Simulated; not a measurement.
The gradient vanishes at this geometry of CH3Si (point group C2v).

```xyz
5

C     -1.0430    -0.3829     0.0000
Si     0.5341     0.1940     0.0000
H     -2.0593    -0.7476     0.0000
H      1.7155    -0.7119     0.0000
H      0.8527     1.6484     0.0000
```
Charge 0, spin multiplicity 2.

Problem. Is this stationary point a minimum or a saddle point for PBE-D3(BJ)/def2-TZVP, unrestricted as run? Give the evidence from the Hessian.

Solution. Minimum. Harmonic wavenumbers (cm⁻¹): 188, 265, 570, 628, 906, 1046, 2185, 2199, 3274. The finite-difference Hessian keeps the D3 coordination weights fixed. At this point <S²> = 0.77.
